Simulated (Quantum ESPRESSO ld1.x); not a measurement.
Question: Fr I, 87 electrons, occupied as [Rn] 7s1 (the NIST ground configuration). Method: scalar-relativistic Kohn-Sham, LDA (Slater exchange, VWN5 correlation), spin-unpolarised, spherical densities, point nucleus; computed with ld1.x of Quantum ESPRESSO 7.5. Some entries of the table are withheld. Estimate them.

| orbital | occ. | eigenvalue (eV) | r(max) (bohr) | <r> (bohr) |
|---|---|---|---|---|
| 1s | 2 | -101343 | (1) | 0.01480 |
| 2s | 2 | -18540.7 | 0.053 | 0.06221 |
| 2p | 6 | -15671.7 | 0.044 | 0.05720 |
| 3s | 2 | -4573.08 | 0.149 | 0.1605 |
| 3p | 6 | -3764.99 | 0.150 | 0.1636 |
| 3d | 10 | -3003.90 | 0.122 | 0.1484 |
| 4s | 2 | -1105.55 | 0.331 | 0.3503 |
| 4p | 6 | -841.125 | 0.353 | 0.3754 |
| 4d | 10 | -555.155 | 0.356 | 0.3916 |
| 4f | 14 | (2) | 0.313 | 0.3972 |
| 5s | 2 | -221.933 | 0.702 | 0.7491 |
| 5p | 6 | -143.573 | 0.785 | 0.8474 |
| 5d | 10 | -57.7085 | 0.907 | 1.035 |
| 6s | 2 | -28.7030 | 1.57 | 1.758 |
| 6p | 6 | -12.3422 | 1.94 | 2.260 |
| 7s | 1 | -2.3323 | 4.53 | 5.386 |
| 7p | 0 | -0.6505 | 6.86 | (3) |
| 6d | 0 | -0.3108 | 4.35 | 6.591 |

Answer: 
(1) 1s r(max) (bohr): 0.0090
(2) 4f eigenvalue (eV): -244.497
(3) 7p <r> (bohr): 8.202

Timing: the run behind this needed 0.73 s of wall time on one thread (processor not recorded).
